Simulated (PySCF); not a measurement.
Gas-phase reaction: 4 Ga(CH3)3 → 2 Ga2H6 + 3 C4H8 (1-butene)

Computed with PySCF and rigid-rotor harmonic-oscillator thermochemistry at 1 bar. † marks an energy on the PBE0/def2-TZVP geometry and frequencies. MP2 freezes the core. All species are closed-shell singlets. Ga: all electrons, no relativistic terms. Ga2H6: computed as isolated molecules; such fragments, hydroxides, amides, oligomers or adducts are transient or little studied in the gas. MP2 isn't extrapolated to the basis-set limit.

BLYP/def2-TZVP† gives ΔH°(298 K) = 385 kJ.

Problem. What do LDA/def2-TZVP†, PBE0/def2-SVP†, MP2/def2-TZVPP† give?

Solution. LDA/def2-TZVP†: 370 kJ; PBE0/def2-SVP†: 378 kJ; MP2/def2-TZVPP†: 485 kJ. For scale, ΔH°(298 K) is 385 kJ at this level, 414 kJ at ωB97M-V/def2-TZVP†, and runs from 316 to 485 kJ over the 18 levels computed.
